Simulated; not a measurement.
Species: Ti X. Configuration: [Ne] 3s2 3p1 (the NIST ground configuration). Calculated with a radial shooting solver on a logarithmic mesh with Libxc functionals: Dirac Kohn-Sham, LDA (Slater exchange, Perdew-Wang correlation), spin-unpolarised, spherical densities, finite nucleus; open shells fill j = l - 1/2 first; Fermi nuclear charge, rms radius 3.5921 fm.

Normalised radial functions P(r) = r R(r) (large component), r in bohr:

| r | 2p1/2 | 3s1/2 | 3p3/2 |
|---|---|---|---|
| 0.004042 | 0.0066 | 0.0992 | 0.0023 |
| 0.004521 | 0.0081 | 0.1096 | 0.0029 |
| 0.005056 | 0.0099 | 0.1209 | 0.0036 |
| 0.005701 | 0.0122 | 0.1341 | 0.0046 |
| 0.006377 | 0.0149 | 0.1475 | 0.0057 |
| 0.007132 | 0.0183 | 0.1619 | 0.0070 |
| 0.007978 | 0.0224 | 0.1773 | 0.0087 |
| 0.008923 | 0.0273 | 0.1938 | 0.0108 |
| 0.01006 | 0.0339 | 0.2124 | 0.0135 |
| 0.01125 | 0.0415 | 0.2307 | 0.0167 |
| 0.01259 | 0.0507 | 0.2496 | 0.0206 |
| 0.01408 | 0.0619 | 0.2690 | 0.0253 |
| 0.01587 | 0.0765 | 0.2899 | 0.0315 |
| 0.01775 | 0.0931 | 0.3092 | 0.0386 |
| 0.01986 | 0.1132 | 0.3277 | 0.0471 |
| 0.02221 | 0.1372 | 0.3448 | 0.0575 |
| 0.02484 | 0.1660 | 0.3598 | 0.0698 |
| 0.02801 | 0.2029 | 0.3725 | 0.0857 |
| 0.03133 | 0.2439 | 0.3800 | 0.1033 |
| 0.03505 | 0.2921 | 0.3822 | 0.1241 |
| 0.0392 | 0.3484 | 0.3777 | 0.1483 |
| 0.04384 | 0.4135 | 0.3651 | 0.1764 |
| 0.04943 | 0.4940 | 0.3410 | 0.2109 |
| 0.05529 | 0.5797 | 0.3072 | 0.2476 |
| 0.06185 | 0.6758 | 0.2612 | 0.2884 |
| 0.06917 | 0.7821 | 0.2021 | 0.3332 |
| 0.07737 | 0.8977 | 0.1297 | 0.3814 |
| 0.08724 | 1.0304 | 0.0376 | 0.4355 |
| 0.09758 | 1.1598 | -0.0603 | 0.4868 |
| 0.1091 | 1.2910 | -0.1673 | 0.5365 |
| 0.1221 | 1.4198 | -0.2792 | 0.5820 |
| 0.1365 | 1.5405 | -0.3906 | 0.6195 |
| 0.154 | 1.6539 | -0.5016 | 0.6464 |
| 0.1722 | 1.7376 | -0.5886 | 0.6540 |
| 0.1926 | 1.7931 | -0.6502 | 0.6397 |
| 0.2154 | 1.8142 | -0.6773 | 0.5989 |
| 0.241 | 1.7963 | -0.6613 | 0.5275 |
| 0.2717 | 1.7311 | -0.5893 | 0.4141 |
| 0.3039 | 1.6278 | -0.4673 | 0.2732 |
| 0.3399 | 1.4871 | -0.2938 | 0.1005 |
| 0.3802 | 1.3162 | -0.0757 | -0.0985 |
| 0.4252 | 1.1248 | 0.1747 | -0.3148 |
| 0.4794 | 0.9105 | 0.4582 | -0.5513 |
| 0.5363 | 0.7149 | 0.7137 | -0.7605 |
| 0.5998 | 0.5352 | 0.9360 | -0.9412 |
| 0.6709 | 0.3800 | 1.1030 | -1.0775 |
| 0.7564 | 0.2467 | 1.2012 | -1.1589 |
| 0.8461 | 0.1539 | 1.2087 | -1.1665 |
| 0.9464 | 0.0892 | 1.1374 | -1.1080 |
| 1.059 | 0.0476 | 1.0013 | -0.9919 |
| 1.184 | 0.0231 | 0.8228 | -0.8346 |
| 1.335 | 0.0095 | 0.6149 | -0.6444 |
| 1.493 | 0.0037 | 0.4321 | -0.4698 |
| 1.67 | 0.0013 | 0.2788 | -0.3166 |
| 1.868 | 0.0004 | 0.1640 | -0.1957 |
| 2.089 | 0.0001 | 0.0870 | -0.1100 |
| 2.356 | 0.0000 | 0.0390 | -0.0528 |
| 2.635 | 0.0000 | 0.0162 | -0.0236 |
| 2.947 | 0.0000 | 0.0058 | -0.0092 |

2p1/2: eigenvalue -650.23 eV, 0 radial nodes, <r> = 0.285 bohr, 90 % of the charge inside 0.469 bohr. 3s1/2: eigenvalue -228.70 eV, 2 radial nodes at r = 0.0912, 0.394 bohr, <r> = 0.881 bohr, 90 % of the charge inside 1.29 bohr. 3p3/2 (empty): eigenvalue -202.82 eV, 1 radial node at r = 0.360 bohr, <r> = 0.892 bohr, 90 % of the charge inside 1.33 bohr.

Run time: the calculation behind this took 0.07 s on one thread (processor not recorded).
